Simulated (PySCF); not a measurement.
GeHO, charge +1, multiplicity 1. Atoms are numbered in the order given.

```xyz
3

O      0.0000     0.0000     1.2755
Ge     0.0000     0.0000    -0.3889
H      0.0000     0.0000     2.2402
```
Charge +1, spin multiplicity 1.

Geometry optimised at PBE0-D3(BJ)/def2-TZVP. The isomer is the one that the SMILES or the coordinates give; other isomers of the formula were not compared.

Calculation: PySCF with ωB97X/def2-TZVPD.

Mulliken values depend strongly on the basis, most of all with diffuse functions as here. ESP charges are fitted to the potential on shells at 1.4 to 2.0 van der Waals radii. Atomic charges (e):

```json
[
 {"atom": "O1", "ESP fit": "-0.56", "IAO": "-0.65", "Mulliken": "-0.30", "meta-Löwdin": "-0.60"},
 {"atom": "Ge2", "ESP fit": "1.05", "IAO": "1.21", "Mulliken": "0.90", "meta-Löwdin": "1.18"},
 {"atom": "H3", "ESP fit": "0.51", "IAO": "0.44", "Mulliken": "0.40", "meta-Löwdin": "0.42"}
]
```
